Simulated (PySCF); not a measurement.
C8H14Pt, triplet, at the geometry of the source list (the multiplicity is a formal guess) (core potentials on Pt). Base run: DF-CAMB3LYP/def2-SV(P) in PySCF.

Input for PySCF:
```python
from pyscf import gto, scf, dft

mol = gto.M(
    atom='''
Pt    0.16180000    0.05100000    0.01550000
C    -1.39160000   -1.62860000    0.38650000
C    -1.37300000   -1.34080000   -1.00580000
C    -1.84130000   -0.01870000   -1.17920000
C    -2.10100000    0.53040000    0.09820000
C    -1.84340000   -0.47870000    1.06440000
H    -1.23010000   -2.59980000    0.82940000
H    -1.21520000   -2.06330000   -1.79310000
H    -2.05930000    0.45690000   -2.12360000
H    -2.59460000    1.47210000    0.28690000
H    -2.07700000   -0.41960000    2.11710000
C     0.96750000    1.21530000    1.51580000
H     0.85600000    0.66300000    2.45400000
H     0.37610000    2.13480000    1.57180000
H     2.01590000    1.48720000    1.39820000
C     1.14640000    1.26460000   -1.32800000
H     0.61060000    2.21940000   -1.36410000
H     1.07810000    0.77940000   -2.30750000
H     2.19560000    1.46660000   -1.11470000
C     1.86210000   -1.11470000    0.10710000
H     1.87550000   -1.74680000   -0.78490000
H     1.77310000   -1.75130000    0.99200000
H     2.80770000   -0.57850000    0.16400000
''',
    basis='def2-sv(p)',
    ecp={'Pt': 'def2-sv(p)'},
    spin=2,
    verbose=4,
)

mf = dft.UKS(mol)
mf.xc = 'camb3lyp'
mf = mf.density_fit(auxbasis='def2-universal-jkfit')
mf.kernel()
```

Each row names what was changed in the base input (with any setting that the change needs).

```
change            basis functions      E (Eh)  HOMO (eV)  dipole (D)  core-seconds (rough)                outcome
----------------  ---------------  ----------  ---------  ----------  --------------------  ---------------------
base                          165  -431.89380      -3.52        3.20                   200              converged
basis = def2-SVP                -           -          -           -                     -  cut at the time limit
basis = LANL2DZ               ___         ___        ___         ___                   200              converged
```

**Question.** Fill in the missing entries.

**Answer.** 
- basis = LANL2DZ, basis functions: 122
- basis = LANL2DZ, E (Eh): -431.88512
- basis = LANL2DZ, HOMO (eV): -3.47
- basis = LANL2DZ, dipole (D): 2.68

Totals compare only among sets that treat the same electrons; sets with core potentials leave the core out.

Open shells are given as the SCF converged; they aren't shown to be the lowest states, and a large step between rows can be another state.
